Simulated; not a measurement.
Reaction (substitution at a C–C bond): `BNC[CH2][AlH2]` + CH₃OH → `CO[CH2][AlH2]` + `BNC`

Computed with an electronic-structure code on PBE0-D4/def2-TZVP structures; ΔE is electronic, products minus reactants. CCSD(T)/CBS is the MP2 limit (def2-TZVPP, def2-QZVPP) plus CCSD(T) − MP2 in def2-TZVPP, frozen cores. This one scheme is used for every species. Functionals use def2-TZVPP. Each species was taken in one conformer, which may not be the lowest. Close contacts that the SMILES don't draw, and that count in the energies: Al···N 2.27 Å in `BNC[CH2][AlH2]`.

Question: Is it downhill or uphill in electronic energy at CCSD(T)/CBS, and by how much? (Best estimate.)

Answer: The calculation gave: Uphill: ΔE = +75.3 kJ/mol.

Question: What do these levels give: r2SCAN-D4, B2PLYP, PBE0, HF/def2-TZVPP, CCSD(T)/def2-TZVPP, MP2/CBS(def2)? (Estimate.)

Answer: The calculation gave: r2SCAN-D4 72.1, B2PLYP 60.0, PBE0 68.6, HF/def2-TZVPP 51.3, CCSD(T)/def2-TZVPP 73.0, MP2/CBS(def2) 81.9 kJ/mol.

Largest T1 diagnostic among the species: 0.012.

In def2-TZVPP, CCSD(T) changes the Hartree–Fock value by +21.7 kJ/mol (the triples alone add +2.4 kJ/mol) and MP2 changes it by +28.3 kJ/mol. From PBE to PBE0 (25 % exact exchange), in def2-TZVPP and without D4, ΔE moves by +7.3 kJ/mol. The D4 term adds +10.6 kJ/mol with B3LYP and +5.6 kJ/mol with PBE0; it sums over pairs of atoms, weighted by their polarisabilities, and B3LYP, whose exchange is more repulsive, gets the larger term.

B3LYP here is the variant with VWN-RPA as its local correlation; programs differ in this.

Wall-clock times of runs on species here (6 to 14 atoms): PBE0-D4/def2-TZVPP single point (4 runs), 0.85 to 4.2 s each; PBE0-D4/def2-TZVP relaxation (4 runs), 4.7 to 31 s each; MP2/def2-QZVPP single point (3 runs), 4.6 to 34 s each; CCSD(T)/def2-TZVPP single point (4 runs), 6.5 s to 7.8 min each. They ran on 2 to 4 threads of Arm Neoverse V1 or Arm Neoverse V2 (where recorded). Some hosts were shared, so the times are rough. The program was a development build.
